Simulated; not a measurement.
Ionisation ladder of astatine, from At XLV to At LXVI. Each ion is in the ground configuration listed by NIST, and IE = E(next ion) - E(this ion). Calculated with a radial shooting solver on a logarithmic mesh with Libxc functionals: Dirac Kohn-Sham, BLYP, spin-unpolarised, spherical densities, finite nucleus; open shells fill j = l - 1/2 first; Fermi nuclear charge, rms radius 5.5391 fm.

species        configuration  IE, Delta-SCF (eV)  <r> HOMO (bohr)  IE, NIST (eV)       kind  error (eV)
At XLV              [Kr] 4d5              2269.6            0.350           2266     theory        +3.6
At XLVI             [Kr] 4d4              2375.9            0.341           2373     theory        +2.9
At XLVII            [Kr] 4d3              2443.6            0.339           2439     theory        +4.6
At XLVIII           [Kr] 4d2              2511.9            0.337           2510     theory        +1.9
At XLIX             [Kr] 4d1              2580.7            0.335           2576     theory        +4.7
At L                    [Kr]              2845.8            0.346           2841     theory        +4.8
At LI      [Ar] 3d10 4s2 4p5              2912.6            0.345           2905     theory        +7.6
At LII     [Ar] 3d10 4s2 4p4              2979.6            0.343           2977     theory        +2.6
At LIII    [Ar] 3d10 4s2 4p3              3046.7            0.342           3042     theory        +4.7
At LIV     [Ar] 3d10 4s2 4p2              3325.6            0.318           3312     theory       +13.6
At LV      [Ar] 3d10 4s2 4p1              3397.9            0.316           3388     theory        +9.9
At LVI         [Ar] 3d10 4s2              3592.5            0.320           3573     theory       +19.5
At LVII        [Ar] 3d10 4s1              3663.1            0.319           3649  semi-emp.       +14.1
At LVIII           [Ar] 3d10              5977.8            0.149           5976     theory        +1.8
At LIX              [Ar] 3d9              6132.2            0.148           6122     theory       +10.2
At LX               [Ar] 3d8              6288.1            0.147           6279     theory        +9.1
At LXI              [Ar] 3d7              6445.5            0.147           6445     theory        +0.5
At LXII             [Ar] 3d6              6604.2            0.146           6604     theory        +0.2
At LXIII            [Ar] 3d5              6764.3            0.145           6759     theory        +5.3
At LXIV             [Ar] 3d4              7074.3            0.139           7068     theory        +6.3
At LXV              [Ar] 3d3              7241.9            0.138           7230     theory       +11.9
At LXVI             [Ar] 3d2              7410.9            0.138           7410     theory        +0.9

Reference values: NIST Atomic Spectra Database (exp. = measured, semi-emp. = semi-empirical, theory = theoretical value adopted there). The ionisation energy per charge of the ion left behind rises most, in proportion, at At LVIII ([Ar] 3d10), from 64.264 to 103.06 eV. Spin polarisation and multiplet splitting are left out, so open shells lie too high by an amount that depends on their filling.

Beside tabulated values, note that spin-unpolarised runs miss the spin-polarisation part of the exchange energy of open shells.

Time and hardware: 23 timed runs behind this took 0.07 to 0.11 s of wall time each (median 0.09 s), on one thread (processor not recorded).
